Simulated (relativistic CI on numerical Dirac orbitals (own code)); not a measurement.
Radial Dirac CI calculation of Kr.

Command:

```sh
python run_levels.py task.json out
```

Input:

```
atom Kr  Z=36  charge=0  electrons=36
nucleus A=84  rms_radius_fm=5.4449
hamiltonian dirac-coulomb  breit=on  qed=on  c_scale=1
orbitals kli  potential=per-configuration
slater_scale 1
correlation none
mixing on
grid step=0.03 r_max=201.2
scf mixing=0.4 start=green max_iterations=150 tolerance=1e-06 node_fill=0.05
configurations
  [Ar] 3d10 4s2 4p6
  [Ar] 3d10 4s2 4p5 4d
  [Ar] 3d10 4s2 4p5 5s
  [Ar] 3d10 4s2 4p5 5p
  [Ar] 3d10 4s2 4p5 5d
end
```

Output:

```
SCF 1: [Ar] 3d10 4s2 4p6
 iter      energy (Ha)   residual   last orbital (Ha)
    1     -2785.258957   1.19e+00     -0.71798
    2     -2788.618160   2.82e-01     -0.47699
    3     -2788.813956   9.38e-02     -0.46788
    4     -2788.829301   1.92e-02     -0.51465
    5     -2788.827705   2.02e-02     -0.49974
    6     -2788.829149   7.56e-04     -0.50662
    7     -2788.829203   9.35e-05     -0.50721
    8     -2788.829206   3.15e-05     -0.50714
    9     -2788.829205   2.61e-06     -0.50711
   10     -2788.829205   6.37e-07     -0.50711
SCF 2: [Ar] 3d10 4s2 4p5 4d
 iter      energy (Ha)   residual   last orbital (Ha)
    1     -2785.260010   1.10e+00     -0.06665
    2     -2788.179585   2.81e-01     -0.05894
    3     -2788.386226   9.89e-02     -0.05948
    4     -2788.400596   2.95e-02     -0.06011
    5     -2788.401183   5.59e-03     -0.05904
    6     -2788.401746   3.12e-03     -0.05898
    7     -2788.401648   2.44e-04     -0.05884
    8     -2788.401650   2.07e-04     -0.05884
    9     -2788.401656   1.52e-05     -0.05883
   10     -2788.401656   2.57e-06     -0.05883
   11     -2788.401656   2.73e-07     -0.05883
SCF 3: [Ar] 3d10 4s2 4p5 5s
 iter      energy (Ha)   residual   last orbital (Ha)
    1     -2785.333637   1.10e+00     -0.15750
    2     -2788.253640   2.83e-01     -0.13762
    3     -2788.461834   9.22e-02     -0.13491
    4     -2788.476893   1.82e-02     -0.13582
    5     -2788.476043   9.86e-03     -0.13411
    6     -2788.476905   2.05e-03     -0.13414
    7     -2788.476840   9.07e-05     -0.13401
    8     -2788.476840   8.47e-05     -0.13401
    9     -2788.476840   6.12e-06     -0.13399
   10     -2788.476840   6.74e-07     -0.13399
SCF 4: [Ar] 3d10 4s2 4p5 5p
 iter      energy (Ha)   residual   last orbital (Ha)
    1     -2785.305213   1.08e+00     -0.09715
    2     -2788.204691   2.83e-01     -0.08852
    3     -2788.415599   9.18e-02     -0.08686
    4     -2788.430414   1.75e-02     -0.08691
    5     -2788.429659   7.82e-03     -0.08645
    6     -2788.430326   1.11e-03     -0.08643
    7     -2788.430289   6.20e-05     -0.08642
    8     -2788.430292   2.03e-05     -0.08642
    9     -2788.430294   1.03e-06     -0.08642
   10     -2788.430294   1.02e-06     -0.08642
   11     -2788.430294   3.82e-08     -0.08642
SCF 5: [Ar] 3d10 4s2 4p5 5d
 iter      energy (Ha)   residual   last orbital (Ha)
    1     -2785.249159   1.09e+00     -0.03772
    2     -2788.152284   2.82e-01     -0.03277
    3     -2788.360839   9.80e-02     -0.03330
    4     -2788.374596   3.18e-02     -0.03374
    5     -2788.375410   6.34e-03     -0.03291
    6     -2788.375921   2.52e-03     -0.03291
    7     -2788.375852   6.33e-04     -0.03287
    8     -2788.375877   1.41e-04     -0.03287
    9     -2788.375881   1.58e-05     -0.03287
   10     -2788.375881   1.46e-06     -0.03287
   11     -2788.375881   2.44e-07     -0.03287
orbital energies (Ha): 3s -9.9568  3p1/2 -7.6167  3p3/2 -7.3270  3d3/2 -3.2502  3d5/2 -3.2026  4s -1.0158  4p1/2 -0.5296  4p3/2 -0.5071
configuration averages (Ha): Dirac-Coulomb, Breit, QED
  4p6                          -2788.829205    1.425094    0.955800
  4p5 4d                       -2788.401656    1.424870    0.955886
  4p5 5s                       -2788.476840    1.424905    0.955936
  4p5 5p                       -2788.430294    1.424909    0.955886
  4p5 5d                       -2788.375881    1.424878    0.955886
levels: no., configuration, term, J, E (cm-1), weight
   1 4p6                    1S   0                0.0  1.00
   2 4p5 5s                 3P*  2            74949.9  0.99
   3 4p5 5s                 3P*  1            76086.2  0.51
   4 4p5 5s                 3P*  0            80266.6  0.98
   5 4p5 5s                 1P*  1            81099.8  0.52
   6 4p5 5p                 3S   1            84420.2  0.82
   7 4p5 5p                 3D   3            85423.1  1.00
   8 4p5 5p                 3D   2            85524.2  0.52
   9 4p5 5p                 1P   1            86178.8  0.52
  10 4p5 5p                 3P   2            86306.6  0.75
  11 4p5 5p                 3P   0            87722.6  0.55
  12 4p5 4d                 3P*  0            90681.8  0.96
  13 4p5 5p                 3D   1            90885.1  0.75
  14 4p5 4d                 3P*  1            90973.4  0.88
lowest total energy -2786.448380 Ha
end: converged
```

Against the reference input this run has: nuclear radius 5.4449 fm, SCF tolerance 1e-06, grid step 0.03. The reference run ends at -2786.463854 Ha with Breit and QED terms. With a changed speed of light or nuclear radius the levels are not those of the real ion, and the QED model is not rescaled.

With so few configurations and no correlation, terms lie too far apart (by 10 to 50 % or more near neutrality), their order can be wrong, and levels of other configurations are missing.
